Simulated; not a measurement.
lead atom (Pb), triplet (core potentials on Pb).

Here is a job for the program.
Input:
```yaml
crystal:
  periodic: [false, false, false]
  atoms:
    - {symbol: Pb, position_ang: [0.00000000, 0.00000000, 0.00000000]}
basis:
  gaussian:
    orbitals: def2-SVP
hamiltonian:
  xc: b3lyp
magnetization: {spin_polarized: true, initial_magnetization: 2}
accuracy: high
```

Task: What is the computed total energy (B3LYP/def2-SVP)?

Result: -192.9013 Eh

Task: What <S^2> does B3LYP/def2-SVP give?

Result: 2.002

Task: Give the number of basis functions at the level B3LYP/def2-SVP.

Result: 26
